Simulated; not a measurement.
Isolated molecules relaxed with PBE0-D4/def2-TZVP; ΔE leaves out vibrations. CCSD(T)/CBS is the MP2 limit (def2-TZVPP, def2-QZVPP) plus CCSD(T) − MP2 in def2-TZVPP, frozen cores. Functionals use def2-TZVPP. For Ge outer-core shells are correlated without core-valence functions, which leaves a few kJ/mol of doubt a bond. Scalar relativity is left out up to krypton.

Consider the substitution at a C–O bond: `CC#C[O][GeH3]` + `[SH][GeH3]` → `CC#C[S][GeH3]` + `[OH][GeH3]`.

`CC#C[O][GeH3]`:

```xyz
11

C    -0.700    1.496    1.906
C     0.003    0.578    1.025
C     0.600   -0.183    0.311
O     1.258   -1.003   -0.445
Ge    0.500   -1.451   -2.035
H    -0.051    2.319    2.220
H    -1.568    1.935    1.407
H    -1.057    0.991    2.808
H     0.326   -0.154   -2.832
H     1.528   -2.405   -2.645
H    -0.841   -2.123   -1.721
```

`[SH][GeH3]`:

Cartesian coordinates in Å:
```
S 0.961 -1.146 0.853
Ge -0.212 0.199 -0.474
H 0.636 -0.493 1.981
H 0.308 1.641 -0.371
H -1.702 0.154 -0.103
H 0.009 -0.354 -1.887
```

`CC#C[S][GeH3]`:

Cartesian coordinates in Å:
```
C 1.595 1.999 -0.103
C 0.581 1.050 -0.514
C -0.264 0.260 -0.859
S -1.446 -0.808 -1.393
Ge -1.502 -2.107 0.429
H 1.201 3.018 -0.089
H 1.954 1.767 0.904
H 2.456 1.976 -0.777
H -0.115 -2.727 0.636
H -1.902 -1.248 1.635
H -2.558 -3.180 0.129
```

`[OH][GeH3]`:

Cartesian coordinates in Å:
```
O -0.497 -0.984 -0.816
Ge 0.187 0.387 0.094
H -0.810 -1.688 -0.245
H 0.620 1.381 -0.987
H 1.387 -0.088 0.936
H -0.887 0.992 1.018
```

CCSD(T)/CBS gives -54.5 kJ/mol.

**Question.** Another level gave -60.5 kJ/mol. Which?
A. HF/def2-TZVPP
B. SCS-MP2/def2-TZVPP
C. MP2/def2-TZVPP
D. PBE/def2-TZVPP

**Answer.** C. MP2/def2-TZVPP -60.5, PBE -47.6, SCS-MP2/def2-TZVPP -55.5, HF/def2-TZVPP -34.5 kJ/mol.

Largest T1 diagnostic among the species: 0.012.

In def2-TZVPP, CCSD(T) changes the Hartree–Fock value by −15.7 kJ/mol (the triples alone add −3.1 kJ/mol) and MP2 changes it by −26.0 kJ/mol. The D4 term adds −3.1 kJ/mol with B3LYP and −1.7 kJ/mol with PBE0; it sums over pairs of atoms, weighted by their polarisabilities, and B3LYP, whose exchange is more repulsive, gets the larger term.

B3LYP here is the variant with VWN-RPA as its local correlation; programs differ in this.

CCSD(T)/CBS has its own doubt, a few kJ/mol and more with outer-core shells, so smaller differences from it don't rank the levels.

Wall times of runs on species here (6 to 11 atoms): PBE0-D4/def2-TZVPP single point (4 runs), 0.4 to 3.3 s each on 2 to 4 threads; PBE0-D4/def2-TZVP relaxation (4 runs), 2.2 to 27 s each on 2 to 4 threads; PBE0-D4/def2-TZVP vibrational analysis (2 runs), 11 to 33 s each on 2 to 4 threads; MP2/def2-QZVPP single point (3 runs), 7.5 to 28 s each on 2 to 4 threads; CCSD(T)/def2-QZVPP single point, 29 s on 4 threads; CCSD(T)/def2-TZVPP single point (4 runs), 2.5 s to 4.4 min each on 2 to 4 threads. They ran on various Arm Neoverse and Intel Xeon processors (where recorded). Some hosts were shared, and the program was a development build.
